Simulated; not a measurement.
Q: Ionisation of neutral seaborgium, [Rn] 5f14 6d4 7s2, to [Rn] 5f14 6d3 7s2 as the strength of local exchange is varied. All-electron calculation, scalar-relativistic Kohn-Sham, Slater X-alpha exchange (alpha = 2/3 is LDA exchange), no correlation, spin-polarised, spherical densities, point nucleus; open shells are filled with parallel spins first (spin-orbit coupling, left out, can overturn this in heavy ions). Program: a radial shooting solver on a logarithmic mesh with Libxc functionals.

alpha  E(Sg) (hartree)  exchange (hartree)  IE (eV)  -e of the level emptied (eV)  <r> of it (bohr)
0.644      -40483.1606           -564.3713    7.273                    3.439 (6d)             2.376
0.754      -40580.7888           -662.4556    8.595                    4.583 (6d)             2.282
0.98       -40782.1510           -865.5067   11.602                    7.274 (6d)             2.125
1.045      -40840.2591           -924.2874   12.535                    8.127 (6d)             2.087
x          -40503.5532           -584.8394    7.542                    3.668 (6d)             2.355

Which alpha was used in the last row?

A: alpha = 0.667. NIST Atomic Spectra Database: 7.8 +/- 0.5 eV (semi-empirical). The Delta-SCF value meets it near alpha = 0.69. Open shells are spherical and high-spin; term and fine-structure splittings are not resolved. Spin-orbit splitting is averaged out at the scalar-relativistic level.

Cost: 10 timed runs behind this needed 0.49 to 0.52 s of wall time each (median 0.51 s), on one thread (processor not recorded).
